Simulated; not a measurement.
Coupled-cluster diagnostics for Be₄Se₃⁺.

Geometry of the doublet (B3LYP-D4/def2-SVP):

```xyz
7

Be    1.274    1.130    0.455
Be   -0.764   -1.716   -0.317
Be    1.180   -1.463    0.306
Be   -1.524    0.767   -0.442
Se    2.749   -0.202    0.847
Se   -2.600   -0.896   -0.866
Se   -0.314    2.379    0.018
```

Correlated methods freeze 27 core orbitals; core or outer-core shells of Se are correlated, in sets that lack core-valence functions. Another isomer (doublet) lies 1.80 eV lower at PBE0-D4/def2-TZVP; other spin states weren't run for this one.

Question: Estimate the CCSD(T) correlation energy, the shares of MP2 and (T), T1 and the reference's ⟨S²⟩ for: charge 1, doublet, own geometry in def2-SVP; and the rough time on 4 threads of Arm Neoverse V1 on a shared host.

Answer: 
| state | basis | correlation (eV) | MP2 share (%) | (T) share (%) | T1 | ⟨S²⟩ (pure) | wall time |
| --- | --- | --- | --- | --- | --- | --- | --- |
| charge 1, doublet, own geometry | def2-SVP | -21.997 | 94.4 | 3.4 | 0.028 | 0.77 (0.75) | 2.2 min |
Customary marks for T1 are 0.02 (closed shells), 0.045 (open shells) and about 0.05 (3d metals). T1 exceeds 0.02 in 1 of 1 rows and 0.045 in 0; the higher it lies, the less the single-reference result can be trusted.
